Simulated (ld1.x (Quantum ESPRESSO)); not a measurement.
# Transferability test, ultrasoft potential for As (Z = 33)

```
Element                 : arsenic (As)
Generator               : ld1.x (Quantum ESPRESSO) 7.5
Type                    : ultrasoft
Functional              : PBEsol
Relativity              : scalar-relativistic
Frozen core             : [Ar]
Valence charge          : 15
Reference configuration : 3d10 4s2 4p3
Partial waves           : 4s (bound): rcut 1.20, rcutus 1.50 bohr; 4s channel at 1.25 Ry: rcut 1.20, rcutus 1.50 bohr; 4p (bound): rcut 1.90, rcutus 2.25 bohr; 4p channel at 0.75 Ry: rcut 1.90, rcutus 2.25 bohr; 3d (bound): rcut 1.20, rcutus 1.30 bohr; 3d channel at -2.3 Ry: rcut 1.20, rcutus 1.30 bohr
Local potential         : all-electron potential smoothed inside 1.85 bohr (lloc = -1)
Core correction         : none
Augmentation charge     : PSQ, radius 0.90 bohr
```

Energies are relative to the spin-unpolarised reference configuration 3d10 4s2 4p3; without spin polarisation the order of configurations can differ from experiment. The frozen-core shift is the all-electron ΔE with the core orbitals held at their reference shape minus the fully relaxed ΔE.

```tsv
valence configuration	charge	ΔE all-electron (eV)	error AE − PS (meV)	frozen-core shift (meV)
3d10 4s2 4p2	+1	9.158	-1.7	+1.0
3d10 4s2 4p1	+2	27.099	-6.2	+3.5
3d10 4s2 4p0	+3	54.822	-12	+9.2
3d10 4s1 4p3	+1	19.273	+0.1	+2.0
3d9 4s2 4p4	0	40.095	-135	+339
3d10 4s2 4p2.5	+0.5	3.558	-0.6	+0.4
3d10 4s1 4p4	0	9.425	+1.3	+0.7
```

Timing: the run behind this took 3.4 s (wall time) on one thread (processor not recorded).
